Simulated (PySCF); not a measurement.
disilanyl(fluoro)silane (FH7Si3), SMILES F[SiH2][SiH2][SiH3]. Atoms are numbered in the order given.

```xyz
11

Si    -2.0420    -0.0676     0.1325
Si    -0.0851     1.2271     0.3018
Si     1.6763    -0.2795    -0.1148
F      0.9628    -1.6654    -0.6278
H     -1.9654    -1.2000     1.0994
H     -3.2543     0.7486     0.4369
H     -2.1543    -0.6077    -1.2521
H     -0.0903     2.3315    -0.7042
H      0.0505     1.8231     1.6651
H      2.4529    -0.5993     1.1162
H      2.6081     0.1731    -1.1855
```

Geometry: B3LYP-D3(BJ)/def2-SVP. Other conformers were not sampled.

Computed with PySCF with B3LYP/def2-TZVP.

Atomic charges (e):

```tsv
atom	IAO	meta-Löwdin
Si1	0.35	0.26
Si2	0.14	0.10
Si3	0.84	0.73
F4	-0.55	-0.51
H5	-0.11	-0.08
H6	-0.11	-0.08
H7	-0.11	-0.08
H8	-0.09	-0.07
H9	-0.10	-0.07
H10	-0.14	-0.10
H11	-0.14	-0.10
```

Computed Mayer and Wiberg (Löwdin basis) orders of the bonds:
```json
[
 {"bond": "Si1–Si2", "Mayer": "0.94", "Wiberg": "1.16"},
 {"bond": "Si2–Si3", "Mayer": "0.93", "Wiberg": "1.12"},
 {"bond": "Si3–F4", "Mayer": "1.03", "Wiberg": "1.66"},
 {"bond": "Si1–H5", "Mayer": "0.94", "Wiberg": "0.96"},
 {"bond": "Si1–H6", "Mayer": "0.94", "Wiberg": "0.96"},
 {"bond": "Si1–H7", "Mayer": "0.94", "Wiberg": "0.96"},
 {"bond": "Si2–H8", "Mayer": "0.93", "Wiberg": "0.93"},
 {"bond": "Si2–H9", "Mayer": "0.93", "Wiberg": "0.93"},
 {"bond": "Si3–H10", "Mayer": "0.92", "Wiberg": "0.95"},
 {"bond": "Si3–H11", "Mayer": "0.93", "Wiberg": "0.95"}
]
```
